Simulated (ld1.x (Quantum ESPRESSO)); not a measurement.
Building the PAW potential for berkelium (LDA (PZ), fully relativistic).

The input file (ld1.x (Quantum ESPRESSO) 7.5):

```
&input
   title='Bk', zed=97., rel=2, dft='PZ', iswitch=3,
   config='[Rn] 5f9 6d0 7s1 7p0', rel_dist='average',
   nld=7, rlderiv=3.70, eminld=-3.0, emaxld=5.0, deld=0.02
 /
 &inputp
   pseudotype=3, lpaw=.true., tm=.true., lloc=-1, rcloc=2.20,
   nlcc=.true., new_core_ps=.true.,
   which_augfun='PSQ', rmatch_augfun=1.15,
   file_pseudopw='Bk.UPF', file_wfcaegen='ae.wfc', file_wfcncgen='nc.wfc', file_beta='beta', file_chi='chi', file_wfcusgen='us.wfc'
 /
8
7S  1  0   1.00   0.00  2.40  3.25  0.0
7S  1  0   0.00  -0.10  2.40  3.25  0.0
7P  2  1   0.00   0.00  2.65  3.40  0.0
7P  2  1   0.00   0.85  2.65  3.40  0.0
6D  3  2   0.00   0.00  2.00  2.75  0.0
6D  3  2   0.00   0.55  2.00  2.75  0.0
5F  4  3   9.00   0.00  1.35  1.50  0.0
5F  4  3   0.00  -0.45  1.35  1.50  0.0
 &test
   configts(1)='5f9 6d0 7s1 7p0'
 /
```

Command:

```bash
ld1.x < Bk.in > Bk.out
```

The program printed (shortened: banner, matrices, multipoles, cross overlaps and the repeated all-electron block are left out):

```
[... start of the log left out ...]
     Speed at rcutus      0.603 a.u.,  v/c =  0.004401,  (v/c)^2 =  0.00001937

     Wfc 6D LC norm =  0.99994009 SC norm =  0.00005759 missing  0.00000232
     Speed at rcutus      0.612 a.u.,  v/c =  0.004467,  (v/c)^2 =  0.00001995

     Wfc 5F LC norm =  0.99957051 SC norm =  0.00042949 missing  0.00000000
     Speed at rcutus      1.487 a.u.,  v/c =  0.010848,  (v/c)^2 =  0.00011768

     Wfc 5F LC norm =  0.99959568 SC norm =  0.00040421 missing  0.00000011
     Speed at rcutus      1.528 a.u.,  v/c =  0.011151,  (v/c)^2 =  0.00012434
      Wfc-us  7S rcutus= 3.239  Estimated cut-off energy=     4.30 Ry
      Wfc-us  7S rcutus= 3.239  Estimated cut-off energy=     5.29 Ry
      Wfc-us  7P rcutus= 3.405  Estimated cut-off energy=     6.24 Ry
      Wfc-us  7P rcutus= 3.405  Estimated cut-off energy=    14.42 Ry
      Wfc-us  7P rcutus= 3.405  Estimated cut-off energy=     8.59 Ry
      Wfc-us  7P rcutus= 3.405  Estimated cut-off energy=     7.45 Ry
      Wfc-us  6D rcutus= 2.719  Estimated cut-off energy=    15.32 Ry
      Wfc-us  6D rcutus= 2.719  Estimated cut-off energy=    15.21 Ry
      Wfc-us  6D rcutus= 2.719  Estimated cut-off energy=    20.54 Ry
      Wfc-us  6D rcutus= 2.719  Estimated cut-off energy=    19.28 Ry
      Wfc-us  5F rcutus= 1.492  Estimated cut-off energy=    71.09 Ry
      Wfc-us  5F rcutus= 1.492  Estimated cut-off energy=    70.91 Ry
      Wfc-us  5F rcutus= 1.492  Estimated cut-off energy=    73.18 Ry
      Wfc-us  5F rcutus= 1.492  Estimated cut-off energy=    72.22 Ry

     Required augmentation: PSQ   radius:    1.150000

     Q pseudized with Bessel functions
     Expected ecutrho=     422.4230 due to l1=  3   l2=  3

 %%%%%%%%%%%%%%%%%%%%%%%%%%%%%%%%%%%%%%%%%%%%%%%%%%%%%%%%%%%%%%%%%%%%%%%%%%%%%%
     Error in routine new_paw_hamiltonian (1):
     negative rho
 %%%%%%%%%%%%%%%%%%%%%%%%%%%%%%%%%%%%%%%%%%%%%%%%%%%%%%%%%%%%%%%%%%%%%%%%%%%%%%

     stopping ...
```

The run stopped because the spherical valence density built from the smooth waves and the augmentation charge turned negative at some radius.

The run took about 0.42 s on one core of a shared server CPU.
